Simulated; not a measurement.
The same redistribution along the group Ti, Zr, Hf.

Program: an electronic-structure code. Geometries: PBE0-D4/def2-TZVP. ΔE: electronic, gas phase. CCSD(T)/CBS adds triple-zeta CCSD(T) − MP2 to the extrapolated MP2 energy (def2 sets, frozen cores). Functionals use def2-TZVPP. def2 core potentials past Kr. For Hf, Ti, Zr outer-core shells are correlated without core-valence functions, which leaves a few kJ/mol of doubt a bond. Scalar relativity is left out up to krypton. Each species was taken in one conformer, which may not be the lowest.

```
                                                                             reaction  CCSD(T)/CBS(def2) (kcal/mol)
`[CH3][Ti]([F])([F])[F]` + `C[Si](C)(O)Cl` → `[F][Ti]([F])([F])[Cl]` + `C[Si](C)(C)O`                             ?
`[CH3][Zr]([F])([F])[F]` + `C[Si](C)(O)Cl` → `[F][Zr]([F])([F])[Cl]` + `C[Si](C)(C)O`                         -19.1
`[CH3][Hf]([F])([F])[F]` + `C[Si](C)(O)Cl` → `[F][Hf]([F])([F])[Cl]` + `C[Si](C)(C)O`                         -18.0
```

Question: Fill in the missing values. (Best estimate.)

Answer: the program gave: `[CH3][Ti]([F])([F])[F]` + `C[Si](C)(O)Cl` → `[F][Ti]([F])([F])[Cl]` + `C[Si](C)(C)O`: -9.2 kcal/mol.

Largest T1 diagnostic: 0.024, for `[F][Ti]([F])([F])[Cl]`.

Wall times of runs on species here (5 to 15 atoms): PBE0-D4/def2-TZVPP single point (8 runs), 1.6 to 9 s each on 2 to 4 threads; CCSD(T)/def2-TZVPP single point (8 runs), 6.5 s to 3.6 min each on 2 to 4 threads, plus one NVIDIA H100 GPU for one of the runs. They ran on various Arm Neoverse and Intel Xeon processors (where recorded). Some hosts and some GPUs were shared, and the program was a development build.
